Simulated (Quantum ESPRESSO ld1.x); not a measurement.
Values are calculated unless marked as measured or tabulated.
Task: Isoelectronic series with 61 electrons, each ion in its NIST ground configuration. Level of theory: Dirac Kohn-Sham, PBE, spin-unpolarised, spherical densities, point nucleus; open shells are shared between the two j in proportion to 2j + 1 (ld1.x of Quantum ESPRESSO 7.5). Total energies (hartree) and orbital eigenvalues (hartree) (* marks an orbital that is empty in some or all of the ions):

ion             configuration  E (hartree)     4f7/2     4f5/2    6s1/2*
Pm               [Xe] 4f5 6s2    -10027.13  -0.07156  -0.08880  -0.13018
Tm8+   [Kr] 4d10 4f11 5s2 5p2    -13563.38  -4.77312  -4.82522  -2.91669
Ir16+      [Kr] 4d10 4f13 5s2    -17768.45  -14.4526  -14.5798  -8.06001
At24+      [Kr] 4d10 4f14 5s1    -22691.06  -28.5392  -28.7981  -15.4014
Md40+      [Kr] 4d10 4f14 5s1    -35025.64  -69.8528  -70.6429  -37.1420

Estimate the row of Np32+ ([Kr] 4d10 4f14 5s1).

Result: E (hartree) -28405.63; 4f7/2 -47.1701; 4f5/2 -47.6429; 6s1/2* -25.0655.

Run times: 6 timed runs behind this took 0.82 to 1.2 s of wall time each (median 0.85 s), on one thread (processor not recorded).
